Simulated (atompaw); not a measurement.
## Pseudopotential generation for Pr: PAW (atompaw), LDA (PW92), scalar-relativistic.

atompaw 4.2.0.5 input, output lines left out:

```
Pr 59
LDA-PW scalarrelativistic loggrid 2001 logderivrange -5 5 251
6 6 5 4 0 0
6 1 0
5 2 0
4 3 3
0 0 0
c
c
c
c
v
v
c
c
c
v
v
c
c
v
v
3
3.00 2.50 2.75 2.20
n
n
y
2.1
n
y
0.45
n
bloechl sinc
4 0 troulliermartins
```

All-electron outer shells of the reference configuration (LDA (PW92), scalar-relativistic, ld1.x):

| shell | level (eV) | outermost node (bohr) | outermost maximum (bohr) |
| --- | --- | --- | --- |
| 4p | -214.74 | 0.32 | 0.60 |
| 4d | -110.40 | 0.30 | 0.64 |
| 5s | -39.14 | 0.74 | 1.35 |
| 5p | -21.54 | 0.79 | 1.53 |
| 6s | -3.59 | 1.81 | 3.80 |
| 5d | -2.15 | 0.91 | 2.30 |
| 4f | -1.43 | – | 0.69 |
| 6p | -1.29 | 2.18 | 5.13 |

Results:

* Cutoffs needed: 25 Ry and 35 Ry (the cutoffs (Ry, on a coarse ladder) from which the occupation-weighted sum of valence levels, in a spherical-Bessel basis at the reference potential, stays within 10 and 1 mRy of its value at 400 Ry)
* Ghost test: no extra level below or beside the all-electron valence levels (s, p, d, f tested) (spherical-Bessel basis up to 400 Ry, 20 bohr box)
* Lowest eigenvalue of the overlap operator: 0.47 (s channel)
* Overlap eigenvalues printed by atompaw (projector basis): 0.258, 0.373, 0.654, 2.94, 3.41, 3.61, 9.69, 40.6
* Share of each valence orbital outside the PAW sphere: 5s 1 %, 6s 84 %, 5p 4 %, 6p 95 %, 5d 49 %, 4f 4 %

Generation and tests took about 24 s on one core of a shared server CPU.
